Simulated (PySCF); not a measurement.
The PySCF input:
```python
from pyscf import gto, scf, dft

mol = gto.Mole()
mol.atom = '''
    C    -0.009619    0.085584   -1.207927
    Si    0.006934    0.023373    0.684427
    H    -0.034321   -0.918997   -1.628565
    H    -0.879928    0.618393   -1.581170
    H     0.874747    0.582172   -1.597709
    H    -1.215595   -0.536052    1.247971
    H     1.215737   -0.586242    1.225054
'''
mol.basis = 'def2-tzvpd'
mol.charge = 0
mol.spin = 1
mol.verbose = 3
mol.build()

mf = dft.UKS(mol)
mf.xc = 'b3lyp'
mf = mf.density_fit(auxbasis='def2-universal-jkfit')
mf.kernel()
mf.analyze()
```

Question: What does this run give for the HOMO energy, dipole moment, total energy, nuclear repulsion energy, <S^2>?

Answer: 
The HOMO energy is -5.43 eV, the dipole moment is 0.84 D and the total energy comes out as -330.604923 Ha. The nuclear repulsion energy is 55.6337 Eh and the <S^2> is 0.752.

These values belong to the state on which the SCF converged, which isn't shown to be the lowest.
